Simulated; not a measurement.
Computed with an electronic-structure code on PBE0-D4/def2-TZVP structures; ΔE is electronic, products minus reactants. CCSD(T)/CBS is the MP2 limit (def2-TZVPP, def2-QZVPP) plus CCSD(T) − MP2 in def2-TZVPP, frozen cores. DFT in def2-TZVPP. B3LYP here is the variant with VWN-RPA as its local correlation; programs differ in this. def2 core potentials past Kr. For Sn, Te outer-core shells are correlated without core-valence functions, which leaves a few kJ/mol of doubt a bond. Each species was taken in one conformer, which may not be the lowest.

Reaction (redistribution): `C[CH2][SnH]([F])[Cl]` + `ClC[TeH]` → `[F][SnH]([Cl])[Cl]` + `CCC[TeH]`

```
             level  ΔE (kJ/mol)
          B3LYP-D4       -125.3
           ωB97X-V       -127.8
              PBE0       -127.8
             B3LYP       -126.5
     HF/def2-TZVPP       -146.5
   CCSD/def2-TZVPP       -128.3
     HF/def2-QZVPP       -148.4
SCS-MP2/def2-QZVPP       -127.8
```

Task: What does CCSD(T)/CBS give? (Best estimate.)

Result: Computed: -126.5 kJ/mol. The listed levels differ from it by 1.2, -1.3, -1.3, 0.0, -20.0, -1.8, -21.9, -1.3 kJ/mol.

Largest T1 diagnostic among the species: 0.012.

In def2-TZVPP, CCSD(T) changes the Hartree–Fock value by +20.4 kJ/mol (the triples alone add +2.2 kJ/mol) and MP2 changes it by +20.0 kJ/mol. From PBE to PBE0 (25 % exact exchange), in def2-TZVPP and without D4, ΔE moves by −7.0 kJ/mol.

CCSD(T)/CBS has its own doubt, a few kJ/mol and more with outer-core shells, so smaller differences from it don't rank the levels.

Wall times of runs on species here (5 to 12 atoms): PBE0-D4/def2-TZVPP single point (4 runs), 2.6 to 5.5 s each on 2 to 4 threads; PBE0-D4/def2-TZVP vibrational analysis (2 runs), 71 to 99 s each on 2 threads. They ran on various AMD EPYC and Arm Neoverse processors (where recorded). Some hosts were shared, so the times are rough. The program was a development build.
